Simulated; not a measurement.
Nudged elastic band run: Cl2H6InNSi

Input:

```yaml
crystal:
  periodic: [false, false, false]
  atoms:
    - { symbol: In, position_ang: [-0.6654, -0.512385, -0.403956] }
    - { symbol: Si, position_ang: [1.024103, -1.54098, 1.285514] }
    - { symbol: Cl, position_ang: [-0.477158, -0.920645, -2.76045] }
    - { symbol: Cl, position_ang: [-2.948484, -0.078116, 0.192778] }
    - { symbol: H, position_ang: [0.462587, 2.256651, -0.2056] }
    - { symbol: "N", position_ang: [-0.268056, 1.802778, -0.730151] }
    - { symbol: H, position_ang: [2.411391, -1.357006, 0.791076] }
    - { symbol: H, position_ang: [0.907078, -0.862082, 2.600153] }
    - { symbol: H, position_ang: [0.766131, -2.988413, 1.467051] }
    - { symbol: H, position_ang: [-0.074267, 1.928989, -1.712282] }
    - { symbol: H, position_ang: [-1.137925, 2.271009, -0.524233] }
basis:
  gaussian: { orbitals: def2-SVP }
hamiltonian:
  xc: hf
neb:
  order_check: false
  images: 7
  f_tol: 0.05
  max_iterations: 60
  final_atoms:
    - { symbol: In, position_ang: [-1.51747537, -0.0820772, -1.24849067] }
    - { symbol: Si, position_ang: [1.56467864, -0.79634927, 1.51814482] }
    - { symbol: Cl, position_ang: [-0.66911771, -1.61558328, -2.80274554] }
    - { symbol: Cl, position_ang: [-3.24396943, -0.81150125, 0.15614798] }
    - { symbol: H, position_ang: [2.01875414, 0.60944449, 1.42239231] }
    - { symbol: "N", position_ang: [-0.91919705, 1.82048702, -1.24602012] }
    - { symbol: H, position_ang: [2.62711331, -1.71243387, 1.05191281] }
    - { symbol: H, position_ang: [1.17213246, -1.11599641, 2.90687442] }
    - { symbol: H, position_ang: [0.37401449, -0.96765876, 0.64064643] }
    - { symbol: H, position_ang: [-0.17211457, 2.16896901, -1.81401861] }
    - { symbol: H, position_ang: [-1.23481891, 2.50249953, -0.58494383] }
  initial_path:
    images:
      - { positions_ang: [[-0.6654, -0.512385, -0.403956], [1.024103, -1.54098, 1.285514], [-0.477158, -0.920645, -2.76045], [-2.948484, -0.078116, 0.192778], [0.462587, 2.256651, -0.2056], [-0.268056, 1.802778, -0.730151], [2.411391, -1.357006, 0.791076], [0.907078, -0.862082, 2.600153], [0.766131, -2.988413, 1.467051], [-0.074267, 1.928989, -1.712282], [-1.137925, 2.271009, -0.524233]] }
      - { positions_ang: [[-0.78798019, -0.5655944, -0.52410561], [1.02203415, -1.39498808, 1.24077664], [-0.61126835, -1.03360868, -2.8555839], [-3.05021192, -0.08189102, 0.05041193], [0.47282307, 1.86235273, -0.06919536], [-0.23407787, 1.73000368, -0.66796017], [2.39101996, -1.20895344, 0.7095965], [0.91972636, -0.68052528, 2.53402573], [0.80863233, -2.82910648, 1.48808872], [0.08302767, 1.95584832, -1.53762933], [-1.01372522, 2.24626267, -0.36852515]] }
      - { positions_ang: [[-0.91056039, -0.6188038, -0.64425521], [1.01996531, -1.24899617, 1.19603928], [-0.74537869, -1.14657237, -2.9507178], [-3.15193983, -0.08566605, -0.09195413], [0.48305914, 1.46805446, 0.06720928], [-0.20009975, 1.65722936, -0.60576933], [2.37064892, -1.06090089, 0.62811699], [0.93237472, -0.49896857, 2.46789846], [0.85113366, -2.66979995, 1.50912643], [0.24032234, 1.98270764, -1.36297666], [-0.88952544, 2.22151633, -0.2128173]] }
      - { positions_ang: [[-1.03314058, -0.6720132, -0.76440482], [1.01789646, -1.10300425, 1.15130192], [-0.87948904, -1.25953605, -3.0458517], [-3.25366775, -0.08944107, -0.2343202], [0.49329521, 1.07375619, 0.20361392], [-0.16612162, 1.58445504, -0.5435785], [2.35027789, -0.91284833, 0.54663749], [0.94502309, -0.31741185, 2.40177119], [0.89363499, -2.51049343, 1.53016415], [0.39761701, 2.00956696, -1.18832399], [-0.76532566, 2.19677, -0.05710946]] }
      - { positions_ang: [[-1.15572078, -0.72522261, -0.88455442], [1.01582762, -0.95701233, 1.10656456], [-1.01359938, -1.37249974, -3.14098561], [-3.35539566, -0.09321609, -0.37668627], [0.50353128, 0.67945792, 0.34001857], [-0.13214349, 1.51168072, -0.48138766], [2.32990685, -0.76479577, 0.46515799], [0.95767145, -0.13585514, 2.33564391], [0.93613631, -2.35118691, 1.55120186], [0.55491168, 2.03642628, -1.01367132], [-0.64112588, 2.17202367, 0.09859839]] }
      - { positions_ang: [[-1.24615943, -0.56443625, -0.97553848], [1.15304038, -0.91684657, 1.20945963], [-0.92747896, -1.43327062, -3.05642559], [-3.32753911, -0.27278738, -0.2434777], [0.88233699, 0.66195457, 0.610612], [-0.32890688, 1.58888229, -0.67254578], [2.40420846, -1.0017053, 0.61184669], [1.0112867, -0.38089045, 2.47845154], [0.79560586, -2.00530487, 1.323563], [0.37315512, 2.06956196, -1.21375815], [-0.78954914, 2.25464263, -0.07228716]] }
      - { positions_ang: [[-1.33659808, -0.4036499, -1.06652255], [1.29025313, -0.8766808, 1.31235469], [-0.84135855, -1.49404151, -2.97186557], [-3.29968255, -0.45235867, -0.11026914], [1.26114271, 0.64445121, 0.88120544], [-0.52567027, 1.66608387, -0.86370389], [2.47851008, -1.23861482, 0.7585354], [1.06490195, -0.62592577, 2.62125917], [0.6550754, -1.65942283, 1.09592415], [0.19139856, 2.10269764, -1.41384497], [-0.93797239, 2.3372616, -0.24317272]] }
      - { positions_ang: [[-1.42703673, -0.24286355, -1.15750661], [1.42746589, -0.83651504, 1.41524976], [-0.75523813, -1.5548124, -2.88730556], [-3.27182599, -0.63192996, 0.02293942], [1.63994842, 0.62694785, 1.15179887], [-0.72243366, 1.74328544, -1.054862], [2.5528117, -1.47552435, 0.9052241], [1.1185172, -0.87096109, 2.76406679], [0.51454495, -1.3135408, 0.86828529], [0.009642, 2.13583333, -1.61393179], [-1.08639565, 2.41988056, -0.41405828]] }
      - { positions_ang: [[-1.51747537, -0.0820772, -1.24849067], [1.56467864, -0.79634927, 1.51814482], [-0.66911771, -1.61558328, -2.80274554], [-3.24396943, -0.81150125, 0.15614798], [2.01875414, 0.60944449, 1.42239231], [-0.91919705, 1.82048702, -1.24602012], [2.62711331, -1.71243387, 1.05191281], [1.17213246, -1.11599641, 2.90687442], [0.37401449, -0.96765876, 0.64064643], [-0.17211457, 2.16896901, -1.81401861], [-1.23481891, 2.50249953, -0.58494383]] }
```

Launched with:

```bash
$ dft run input.yaml --threads 2 --pin off --max-ram 3072MiB --backend cpu --events-out ev --progress --plain --runs-dir out
```

Output, in part (warnings, iteration lines, the closing report on the highest movable image, with atoms numbered from 0):

```
NEB end point (image 0): max|allowed force component| = 2.024e-2 eV/Å (the criterion of neb.relax_end_points is 1.000e-2)
NEB end point (image 8): max|allowed force component| = 2.833e-2 eV/Å (the criterion of neb.relax_end_points is 1.000e-2)
NEB iter   1: max|band force component| = 2.080e1 eV/Å  barrier→ = 7.9872 eV  barrier← = 6.4593 eV  Δτ_max = 0.2000 Å  (359 SCF iters)
NEB iter   2: max|band force component| = 6.294e0 eV/Å  barrier→ = 4.4457 eV  barrier← = 2.9179 eV  Δτ_max = 0.2000 Å  (241 SCF iters)
NEB iter   3: max|band force component| = 2.799e0 eV/Å  barrier→ = 2.7820 eV  barrier← = 1.2541 eV  Δτ_max = 0.2000 Å  (241 SCF iters)
NEB iter   4: max|band force component| = 1.074e0 eV/Å  barrier→ = 3.1793 eV  barrier← = 1.6514 eV  Δτ_max = 0.2000 Å  (240 SCF iters)
NEB iter   5: max|band force component| = 1.231e0 eV/Å  barrier→ = 3.6520 eV  barrier← = 2.1242 eV  Δτ_max = 0.1007 Å  (243 SCF iters)
NEB iter   6: max|band force component| = 1.269e0 eV/Å  barrier→ = 3.5009 eV  barrier← = 1.9731 eV  Δτ_max = 0.0500 Å  (245 SCF iters)
NEB iter   7: max|band force component| = 1.088e0 eV/Å  barrier→ = 3.3155 eV  barrier← = 1.7876 eV  Δτ_max = 0.0970 Å  (232 SCF iters)
NEB iter   8: max|band force component| = 9.194e-1 eV/Å  barrier→ = 3.0148 eV  barrier← = 1.4870 eV  Δτ_max = 0.1006 Å  (231 SCF iters)
NEB iter   9: max|band force component| = 8.362e-1 eV/Å  barrier→ = 2.7191 eV  barrier← = 1.1912 eV  Δτ_max = 0.1004 Å  (231 SCF iters)
NEB iter  10: max|band force component| = 5.931e-1 eV/Å  barrier→ = 2.3929 eV  barrier← = 0.8651 eV  Δτ_max = 0.1015 Å  (230 SCF iters)
NEB iter  11: max|band force component| = 2.013e0 eV/Å  barrier→ = 2.8041 eV  barrier← = 1.2763 eV  CI = image 3  Δτ_max = 0.1001 Å  (237 SCF iters)
NEB iter  12: max|band force component| = 1.821e0 eV/Å  barrier→ = 3.1233 eV  barrier← = 1.5954 eV  CI = image 3  Δτ_max = 0.1986 Å  (229 SCF iters)
NEB iter  13: max|band force component| = 1.631e0 eV/Å  barrier→ = 3.3295 eV  barrier← = 1.8016 eV  CI = image 3  Δτ_max = 0.2000 Å  (229 SCF iters)
NEB iter  14: max|band force component| = 7.218e-1 eV/Å  barrier→ = 3.5501 eV  barrier← = 2.0222 eV  CI = image 3  Δτ_max = 0.2000 Å  (226 SCF iters)
NEB iter  15: max|band force component| = 1.896e0 eV/Å  barrier→ = 3.4874 eV  barrier← = 1.9596 eV  CI = image 3  Δτ_max = 0.1013 Å  (238 SCF iters)
NEB iter  16: max|band force component| = 6.581e-1 eV/Å  barrier→ = 3.4166 eV  barrier← = 1.8887 eV  CI = image 3  Δτ_max = 0.1977 Å  (222 SCF iters)
NEB iter  17: max|band force component| = 1.615e0 eV/Å  barrier→ = 3.4046 eV  barrier← = 1.8767 eV  CI = image 3  Δτ_max = 0.1003 Å  (228 SCF iters)
NEB iter  18: max|band force component| = 5.610e-1 eV/Å  barrier→ = 3.4012 eV  barrier← = 1.8733 eV  CI = image 3  Δτ_max = 0.1760 Å  (230 SCF iters)
NEB iter  19: max|band force component| = 2.860e-1 eV/Å  barrier→ = 3.3995 eV  barrier← = 1.8716 eV  CI = image 3  Δτ_max = 0.2000 Å  (239 SCF iters)
NEB iter  20: max|band force component| = 5.239e-1 eV/Å  barrier→ = 3.3990 eV  barrier← = 1.8711 eV  CI = image 3  Δτ_max = 0.0802 Å  (215 SCF iters)
NEB iter  21: max|band force component| = 9.675e-2 eV/Å  barrier→ = 3.3988 eV  barrier← = 1.8710 eV  CI = image 3  Δτ_max = 0.0376 Å  (202 SCF iters)
NEB iter  22: max|band force component| = 4.105e-2 eV/Å  barrier→ = 3.3988 eV  barrier← = 1.8709 eV  CI = image 3  Δτ_max = 0.0000 Å  (469 SCF iters)
Total energy: -39584.14432676 eV, -1454.6904729117 hartree
Atom 0 at    -1.143550    -0.232527    -0.901038 Å, force     0.005291     0.004653     0.001470 eV/Å
Atom 1 at     1.053779    -0.858767     1.124290 Å, force     0.003183     0.001827    -0.000338 eV/Å
Atom 2 at    -0.617057    -1.379077    -2.874442 Å, force    -0.000518    -0.002430    -0.001909 eV/Å
Atom 3 at    -3.213425    -0.535241     0.152175 Å, force    -0.001330    -0.000763     0.003566 eV/Å
Atom 4 at     0.464827     0.630855     0.219982 Å, force    -0.000490     0.005475    -0.004147 eV/Å
Atom 5 at    -0.160263     1.631860    -0.580469 Å, force    -0.004966    -0.009249     0.003276 eV/Å
Atom 6 at     2.467445    -1.019558     0.700006 Å, force     0.000578     0.000355     0.002120 eV/Å
Atom 7 at     1.006476    -0.440560     2.548094 Å, force    -0.002423    -0.001194     0.001834 eV/Å
Atom 8 at     0.417459    -2.206715     1.044051 Å, force    -0.002379    -0.004870    -0.002626 eV/Å
Atom 9 at     0.378463     2.038757    -1.330853 Å, force     0.001000     0.003401    -0.000246 eV/Å
Atom 10 at    -0.654155     2.370774    -0.101896 Å, force     0.002052     0.002794    -0.003000 eV/Å
Dipole moment:     0.251951     0.783193     0.004232 e Å
```

The run converged. The profile has 2 maxima (images 3, 7) with wells between them (image 5): this band takes more than one step, which may be the mechanism or a detour left from its start path. A structure lower than the last end lies on the path between it and the top, so the climb from that side starts below the end, which may itself be a saddle point or a shallow side well. Neighbouring images differ by up to 2.7 eV, so the band resolves the path poorly. A vibrational analysis at the climbing image gives one clearly imaginary mode, 1969i cm⁻¹: a first-order saddle point. The orbitals stay closed-shell, which can raise the energy where a bond breaks towards radicals; this wasn't checked here.

Final band (atoms are numbered from 1 in the order of the input):

```csv
image,path coordinate (Å),energy (eV),In1–Si2 (Å),H5–N6 (Å),Si2–H5 (Å)
0,0.00,0.00,2.60,1.01,4.12
1,0.98,0.07,2.59,1.01,3.42
2,1.96,0.72,2.66,1.01,2.63
3,2.95,3.40,3.05,1.43,1.84
4,4.18,1.63,3.76,2.75,1.49
5,5.42,1.50,3.88,3.38,1.49
6,6.65,1.54,4.46,3.44,1.49
7,7.89,1.55,4.49,3.59,1.48
8,9.12,1.53,4.20,4.15,1.48
```

Time of the run: 6.7 min on 2 threads of Arm Neoverse V1, on a shared host, peak memory 0.34 GiB.
